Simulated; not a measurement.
Si4O4. The state is a singlet with charge 0. Geometry B3LYP-D4/def2-SVP, basis def2-TZVP.

| atom | x (Å) | y (Å) | z (Å) |
| --- | --- | --- | --- |
| Si1 | -1.0751 | 1.5101 | -1.2662 |
| Si2 | -0.7093 | -1.5211 | -0.1113 |
| Si3 | 1.8224 | 1.5774 | 0.2714 |
| Si4 | 0.3171 | -0.8157 | 2.0467 |
| O5 | -1.1967 | -0.1167 | -0.8844 |
| O6 | 1.2149 | 0.4016 | 1.3477 |
| O7 | 0.4645 | 1.8799 | -0.6564 |
| O8 | -0.8379 | -2.9154 | -0.7475 |

```
run  HOMO (eV)  LUMO (eV)
  A      -5.58      -4.10
  B      -6.81      -3.52
  C      -8.02      -2.39
  D      -5.74      -4.29
  E      -5.96      -4.26
```

Another isomer (singlet) lies 1.94 eV lower at PBE0-D4/def2-TZVP; other spin states weren't run for this one.

**Question.** The runs used BLYP, CAM-B3LYP, PBE, PBE0, r2SCAN. Estimate which is which.

**Answer.** A BLYP (0 % exact exchange); B PBE0 (25 % exact exchange); C CAM-B3LYP (range-separated); D PBE (0 % exact exchange); E r2SCAN (0 % exact exchange). Exact exchange lowers occupied and raises empty levels; among semilocal functionals meta-GGAs tend to open the gap a little, and such runs are hard to tell apart. The gap grows from 1.45 eV (PBE) to 5.63 eV (CAM-B3LYP). The restricted singlet is unstable towards broken spin symmetry in Hartree–Fock (as tested in another run); at BLYP-D4/def2-TZVP, PBE0-D4/def2-TZVP, CAM-B3LYP-D4/def2-TZVP, PBE-D4/def2-TZVP and others this wasn't settled.

Cost: 5 timed runs behind this (inputs of 8 atoms) took 3 to 7.5 s of wall time each (median 6.5 s), on 4 threads of Arm Neoverse V2. For example: BLYP-D4/def2-TZVP single point, 3 s; PBE-D4/def2-TZVP single point, 4.5 s; CAM-B3LYP-D4/def2-TZVP single point, 6.5 s; PBE0-D4/def2-TZVP single point, 7.5 s. The times give a sense of scale, and aren't a controlled comparison. The hosts were shared, so the times are rough. The program was a development build.
